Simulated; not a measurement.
Consider the formal exchange of groups at the Si–Si bond: `C[SiH2][Si](F)(F)F` + `[AlH3]` → `F[Si](F)(F)[AlH2]` + `C[SiH3]`.

Computed with an electronic-structure code on PBE0-D4/def2-TZVP structures; ΔE is electronic, products minus reactants. CCSD(T)/CBS adds triple-zeta CCSD(T) − MP2 to the extrapolated MP2 energy (def2 sets, frozen cores). This one scheme is used for every species. Functionals use def2-TZVPP. B3LYP here is the variant with VWN-RPA as its local correlation; programs differ in this. HSE06 is defined as in plane-wave codes. Each species was taken in one conformer, which may not be the lowest.

Task: Is it downhill or uphill in electronic energy at CCSD(T)/CBS, and by how much? (Best estimate.)

Result: The calculation gave: Nearly level: ΔE = -0.02 eV.

Task: What do these levels give: LDA (SPW92), r2SCAN-D4, PBE0-D4, B3LYP-D4, HSE06-D4, ωB97X-V, PBE0, r2SCAN0, CCSD(T)/def2-SVP, MP2/def2-QZVPP, HF/CBS(def2), CCSD/CBS(def2)? (Estimate.)

Result: the program gave: LDA (SPW92) -0.01, r2SCAN-D4 0.01, PBE0-D4 0.00, B3LYP-D4 0.00, HSE06-D4 0.00, ωB97X-V -0.01, PBE0 -0.03, r2SCAN0 0.00, CCSD(T)/def2-SVP -0.01, MP2/def2-QZVPP -0.01, HF/CBS(def2) -0.06, CCSD/CBS(def2) -0.03 eV.

Largest T1 diagnostic among the species: 0.012.

The D4 term adds +0.06 eV with B3LYP and +0.03 eV with PBE0; it sums over pairs of atoms, weighted by their polarisabilities, and B3LYP, whose exchange is more repulsive, gets the larger term. In def2-TZVPP, CCSD(T) changes the Hartree–Fock value by +0.03 eV (the triples alone add +0.01 eV) and MP2 changes it by +0.05 eV.

Wall-clock times of runs on species here (4 to 11 atoms): PBE0-D4/def2-TZVPP single point (4 runs), 0.35 to 4 s each; HSE06-D4/def2-TZVPP single point (2 runs), 0.4 to 6.5 s each; PBE0-D4/def2-TZVP relaxation (4 runs), 1.1 to 42 s each; PBE0-D4/def2-TZVP vibrational analysis (4 runs), 6 s to 4.8 min each. They ran on 2 to 4 threads of Arm Neoverse V1 or Arm Neoverse V2 (where recorded). Some hosts were shared with other jobs. The program was a development build.
